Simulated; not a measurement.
Task: These are the eigenvalues of the occupied orbitals of an atom or ion with whole-number occupations (eV). All-electron calculation, Dirac Kohn-Sham, LB94 model potential, spin-unpolarised, spherical densities, finite nucleus; Fermi nuclear charge, rms radius of each element as measured or else 0.836 A^(1/3) + 0.57 fm. Program: a radial shooting solver on a logarithmic mesh with Libxc functionals.

1s1/2: -151444.6
2s1/2: -30694.90
2p1/2: -29834.64
2p3/2: -23294.80
3s1/2: -9072.622
3p1/2: -8662.942
3p3/2: -7109.664
3d3/2: -6459.929
3d5/2: -6165.083
4s1/2: -3454.500
4p1/2: -3260.948
4p3/2: -2825.364
4d3/2: -2517.622
4d5/2: -2439.553
4f5/2: -2037.871
4f7/2: -2014.998
5s1/2: -1766.246

Which element is it, and in what charge state? The configuration may be excited. Open shells, if any, fill j = l - 1/2 first.

Result: Z = 102, nobelium, charge +41: No41+ in [Kr] 4d10 4f14 5s1. The list shows which subshells hold electrons but not how many an open one holds; the 1s level, -5565.5 hartree, gives Z - s = 105.5 by -(Z - s)^2/2, which with screening and relativity narrows Z to a few neighbours, and the depths of the outer levels then fix element, charge and occupations together.

The run behind this took 0.15 s of wall time on one thread (processor not recorded).
